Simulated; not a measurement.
No I, configuration [Rn] 5f13.5 6d1.5 7s1 (fractional occupations, a model configuration). All-electron calculation, scalar-relativistic Kohn-Sham, SCAN, spin-polarised, spherical densities, finite nucleus; open shells are filled with parallel spins first (spin-orbit coupling, left out, can overturn this in heavy ions); meta-GGA in the generalised Kohn-Sham scheme; Fermi nuclear charge, rms radius 5.9 fm (estimated from 0.836 A^(1/3) + 0.57 fm). Program: a radial shooting solver on a logarithmic mesh with Libxc functionals.

Normalised radial functions P(r) = r R(r), r in bohr:

```
   r/bohr * 5f up, o 5f down, + 6d up (the largest magnitude, 1.06, reaches the edge; | marks zero, & curves that meet)
 0.002908                             &
 0.003413                             &
 0.004037                             &
 0.004738                             &
  0.00556                             &
 0.006524                             &
 0.007718                             &
 0.009057                             &
  0.01063                             &
  0.01247                             &
  0.01464                             &
  0.01731                             &
  0.02032                             &
  0.02384                             &+
  0.02798                             &+
  0.03284                             &+
  0.03884                             |&
  0.04558                             |&+
  0.05349                             | &
  0.06277                             | +&
  0.07367                             |  +&
  0.08714                             | +  &
   0.1023                             | +    &
     0.12                             |+        &
   0.1408                             +           &
   0.1653                           + |             &
   0.1955                          +  |              &
   0.2294                          +  |             &
   0.2692                          +  |         *o
   0.3159                            +|    &
   0.3708                           & |+
   0.4386                   &         |  +
   0.5147           &                 |    +
    0.604     &                       |    +
   0.7088  &                          |   +
   0.8318  &                          |+
   0.9839    &                     +  |
    1.155        &              +     |
    1.355            &      +         |
     1.59                &+           |
    1.881                +   &        |
    2.207               +      *o     |
     2.59               +         &   |
     3.04                +         &  |
    3.567                 +         *o|
     4.22                   +        &|
    4.952                     +      *o
    5.811                       +     &
    6.819                        +    &
    8.003                          +  &
    9.467                           + &
    11.11                            +&
    13.04                            +&
```

5f up: eigenvalue -8.114 eV, 1 radial node at r = 0.356 bohr, <r> = 1.04 bohr, 90 % of the charge inside 1.68 bohr. 5f down: eigenvalue -7.652 eV, 1 radial node at r = 0.356 bohr, <r> = 1.03 bohr, 90 % of the charge inside 1.65 bohr. 6d up: eigenvalue -1.266 eV, 3 radial nodes at r = 0.135, 0.351, 0.875 bohr, <r> = 3.50 bohr, 90 % of the charge inside 5.91 bohr.

The run behind this took 0.34 s of wall time on one thread (processor not recorded).
